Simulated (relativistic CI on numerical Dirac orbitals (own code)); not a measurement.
# Inner-shell lines of Zr XV

Computed by Dirac-Coulomb-Breit CI, orbitals from a KLI potential per configuration, QED by a radiative potential, unscaled Slater integrals (own radial code, finite nucleus).

Configurations in the expansion (outside the closed core 2s2 2p6 3s2 3p6): 1s²3d⁸, 1s3d⁸4p. Levels of other configurations are missing.

The table holds the strongest lines. The upper levels have an inner-shell vacancy. Auger decay, open to those above the ionisation limit, is not computed, and radiative decays to configurations outside the model are missing too. Absolute energies can be off by a few tenths of a per cent, and with unscaled integrals term splittings come out 10 to 25 % too wide, so close lines can change order. LS names give the leading component, which can be well under half, for lower levels too. Brackets number the levels in order of energy.

| λ (Å) | Upper | Lower | A (s⁻¹) | gA (s⁻¹) |
| --- | --- | --- | --- | --- |
| 0.685744 | 1s3d⁸4p ³D°3 [11] | 1s²3d⁸ ³F4 [1] | 3.23e+13 | 2.26e+14 |
| 0.685732 | 1s3d⁸4p ³G°3 [20] | 1s²3d⁸ ³F2 [3] | 2.09e+13 | 1.46e+14 |
| 0.685731 | 1s3d⁸4p ⁵G°5 [12] | 1s²3d⁸ ³F4 [1] | 2.12e+13 | 2.34e+14 |
| 0.685728 | 1s3d⁸4p ⁵G°4 [15] | 1s²3d⁸ ³F3 [2] | 2.15e+13 | 1.93e+14 |
| 0.685727 | 1s3d⁸4p ³D°2 [16] | 1s²3d⁸ ³F3 [2] | 2.20e+13 | 1.10e+14 |
| 0.685723 | 1s3d⁸4p ³H°5 [55] | 1s²3d⁸ ¹G4 [8] | 2.85e+13 | 3.13e+14 |
| 0.685698 | 1s3d⁸4p ³F°3 [62] | 1s²3d⁸ ¹G4 [8] | 2.09e+13 | 1.46e+14 |
| 0.685592 | 1s3d⁸4p ³G°5 [23] | 1s²3d⁸ ³F4 [1] | 1.39e+13 | 1.53e+14 |
| 0.685573 | 1s3d⁸4p ³P°2 [75] | 1s²3d⁸ ¹D2 [7] | 3.30e+13 | 1.65e+14 |
| 0.68557 | 1s3d⁸4p ³G°5 [24] | 1s²3d⁸ ³F4 [1] | 5.89e+13 | 6.48e+14 |
| 0.685568 | 1s3d⁸4p ¹H°5 [80] | 1s²3d⁸ ¹G4 [8] | 5.86e+13 | 6.45e+14 |
| 0.685565 | 1s3d⁸4p ³F°3 [62] | 1s²3d⁸ ³P2 [4] | 1.53e+13 | 1.07e+14 |
| 0.685555 | 1s3d⁸4p ³F°3 [84] | 1s²3d⁸ ¹G4 [8] | 1.56e+13 | 1.09e+14 |
| 0.685551 | 1s3d⁸4p ³G°4 [42] | 1s²3d⁸ ³F3 [2] | 3.58e+13 | 3.22e+14 |
| 0.685547 | 1s3d⁸4p ³F°3 [47] | 1s²3d⁸ ³F2 [3] | 1.54e+13 | 1.08e+14 |
| 0.685545 | 1s3d⁸4p ³G°4 [43] | 1s²3d⁸ ³F3 [2] | 3.05e+13 | 2.75e+14 |
| 0.685539 | 1s3d⁸4p ³D°3 [30] | 1s²3d⁸ ³F4 [1] | 2.22e+13 | 1.55e+14 |
| 0.685539 | 1s3d⁸4p ³F°4 [31] | 1s²3d⁸ ³F4 [1] | 7.18e+13 | 6.46e+14 |
| 0.685536 | 1s3d⁸4p ³G°3 [48] | 1s²3d⁸ ³F2 [3] | 5.11e+13 | 3.57e+14 |
| 0.685532 | 1s3d⁸4p ³F°3 [46] | 1s²3d⁸ ³F3 [2] | 4.10e+13 | 2.87e+14 |
| 0.685522 | 1s3d⁸4p ³D°3 [69] | 1s²3d⁸ ³P2 [4] | 5.08e+13 | 3.55e+14 |
| 0.68552 | 1s3d⁸4p ³F°2 [51] | 1s²3d⁸ ³F2 [3] | 4.05e+13 | 2.02e+14 |
| 0.685519 | 1s3d⁸4p ³F°3 [47] | 1s²3d⁸ ³F3 [2] | 2.15e+13 | 1.51e+14 |
| 0.685516 | 1s3d⁸4p ³P°2 [70] | 1s²3d⁸ ³P2 [4] | 2.20e+13 | 1.10e+14 |
| 0.685516 | 1s3d⁸4p ³D°2 [82] | 1s²3d⁸ ³P1 [5] | 3.17e+13 | 1.59e+14 |
| 0.68551 | 1s3d⁸4p ³F°2 [87] | 1s²3d⁸ ¹D2 [7] | 3.01e+13 | 1.50e+14 |
| 0.685508 | 1s3d⁸4p ¹F°3 [88] | 1s²3d⁸ ¹D2 [7] | 5.01e+13 | 3.50e+14 |
| 0.685497 | 1s3d⁸4p ³G°3 [93] | 1s²3d⁸ ¹G4 [8] | 1.84e+13 | 1.29e+14 |
| 0.685497 | 1s3d⁸4p ¹P°1 [99] | 1s²3d⁸ ¹S0 [9] | 7.18e+13 | 2.15e+14 |
| 0.685497 | 1s3d⁸4p ¹P°1 [72] | 1s²3d⁸ ³P2 [4] | 3.73e+13 | 1.12e+14 |
| 0.685496 | 1s3d⁸4p ³D°1 [86] | 1s²3d⁸ ³P0 [6] | 3.82e+13 | 1.15e+14 |
| 0.685477 | 1s3d⁸4p ³D°3 [39] | 1s²3d⁸ ³F4 [1] | 1.75e+13 | 1.22e+14 |
| 0.685468 | 1s3d⁸4p ³S°1 [89] | 1s²3d⁸ ³P1 [5] | 4.42e+13 | 1.33e+14 |
| 0.685467 | 1s3d⁸4p ³S°1 [94] | 1s²3d⁸ ¹D2 [7] | 5.39e+13 | 1.62e+14 |
| 0.685462 | 1s3d⁸4p ¹G°4 [95] | 1s²3d⁸ ¹G4 [8] | 7.86e+13 | 7.08e+14 |

Run time: the calculation behind this took 0.44 s of wall time on one thread (processor not recorded).
